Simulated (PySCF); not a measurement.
Compound: C8H21ClSSi2.
Numbering: `[CH3:1][C:2]([CH3:3])([CH3:4])[S:5][Si:6]([CH3:7])([CH3:8])[Si:9]([CH3:10])([CH3:11])[Cl:12]` (hydrogens: H13, H14, H15 on C1; H16, H17, H18 on C3; H19, H20, H21 on C4; H22, H23, H24 on C7; H25, H26, H27 on C8; H28, H29, H30 on C10; H31, H32, H33 on C11)

The calculation used PBE0-D3(BJ)/def2-SVP geometry optimisation, gas phase (PySCF 2.14.0).

Problem. List the bond lengths, angles and torsions at this level.

Solution. 
| bond | length (bohr) | order |
| --- | --- | --- |
| C1–C2, C2–C3, C2–C4 | 2.881 | single |
| C2–S5 | 3.524 | single |
| S5–Si6 | 4.079 | single |
| Si6–C7, Si6–C8 | 3.560 | single |
| Si6–Si9 | 4.421 | single |
| Si9–C10, Si9–C11 | 3.538 | single |
| Si9–Cl12 | 3.985 | single |
| C1–H13 and 8 like bonds | 2.080 | single |
| C7–H22 and 5 like bonds | 2.081 | single |
| C10–H28 and 5 like bonds | 2.081 | single |

Bonds in one row agree within 0.02 bohr and their mean is given. Orders are formal, as drawn. A selection of angles:
| angle | degrees |
| --- | --- |
| C2–C1–H13 | 111.1 |
| C2–C1–H15 | 109.8 |
| H13–C1–H14 | 108.2 |
| C1–C2–C3 | 110.3 |
| C1–C2–S5 | 104.5 |
| C3–C2–C4 | 111.1 |
| C3–C2–S5 | 109.3 |
| C4–C2–S5 | 111.1 |
| C2–S5–Si6 | 109.4 |
| S5–Si6–C7 | 114.7 |
| S5–Si6–C8 | 114.0 |
| S5–Si6–Si9 | 99.1 |
| C7–Si6–C8 | 110.0 |
| C7–Si6–Si9 | 109.1 |
| Si6–C7–H22 | 112.3 |
| Si6–C7–H23 | 108.3 |
| H22–C7–H23 | 108.0 |
| H22–C7–H24 | 108.6 |
| Si6–C8–H25 | 110.5 |
| Si6–Si9–C10 | 112.8 |
| Si6–Si9–Cl12 | 103.7 |
| C10–Si9–C11 | 111.6 |
| C10–Si9–Cl12 | 108.0 |
| Si9–C10–H28 | 110.9 |
| Si9–C10–H30 | 109.3 |
| H28–C10–H29 | 108.4 |
| H29–C10–H30 | 108.7 |

Dihedral angles: C1–C2–S5–Si6 -163° (antiperiplanar); C2–S5–Si6–C7 -52° (synclinal); S5–Si6–Si9–C10 -66° (synclinal). The mirror-image conformer, all signs reversed, is as good.

Si6 (four-coordinate silicon) is distorted tetrahedral (angles from 99.1° to 114.7°). Of the pairs four or more bonds apart, Si6···H19 is among the closest relative to their van der Waals radii: 2.97 Å, 90 % of the sum of Bondi's values. Si9 (chlorine-bound silicon) is distorted tetrahedral (angles from 103.7° to 112.8°). S5 (sulfur bonded to C and Si) is bent (angle 109.4°).

Point group: C1 (no symmetry element, even within 0.4 Å). Stationary, but not proved a minimum. One conformer, not necessarily the lowest.

Time and hardware: the PBE0-D3(BJ)/def2-SVP geometry optimisation behind this (33 atoms in its input) took 10 min of wall time on 2 threads of AMD EPYC, with a peak memory of 2.4 GiB. The host was shared with other jobs.
